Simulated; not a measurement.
Neutral oganesson, 118 electrons, occupied as [Rn] 5f14 6d10 7s2 7p6 (a chosen configuration; the ground configuration is not known). Method: scalar-relativistic Kohn-Sham, PBE, spin-polarised, spherical densities, finite nucleus; Fermi nuclear charge, rms radius 6.14 fm (estimated from 0.836 A^(1/3) + 0.57 fm); computed with a radial shooting solver on a logarithmic mesh with Libxc functionals.

Unscreened Slater integrals over Kohn-Sham orbitals (cm^-1). They are taken over the spin-up orbitals.

| integral | value |
|---|---|
| F0(7p,7p) | 73561 |
| F2(7p,7p) | 39799 |
| F0(7p,7s) | 85492 |
| G1(7p,7s) | 39899 |
| F0(7p,6d) | 90356 |
| F2(7p,6d) | 30706 |
| G1(7p,6d) | 11648 |
| G3(7p,6d) | 9835.1 |
| F0(7p,6p) | 92946 |
| F2(7p,6p) | 23245 |
| G0(7p,6p) | 3401.6 |
| G2(7p,6p) | 4807.7 |
| F0(7s,7s) | 110250 |
| F0(7s,6d) | 124290 |
| G2(7s,6d) | 40622 |
| F0(7s,6p) | 131580 |
| G1(7s,6p) | 17551 |
| F0(6d,6d) | 152120 |
| F2(6d,6d) | 82220 |
| F4(6d,6d) | 56036 |
| F0(6d,6p) | 169380 |
| F2(6d,6p) | 86653 |
| G1(6d,6p) | 99655 |
| G3(6d,6p) | 63493 |
| F0(6p,6p) | 197060 |
| F2(6p,6p) | 108270 |

The calculation behind this took 2.3 s on one thread (processor not recorded).
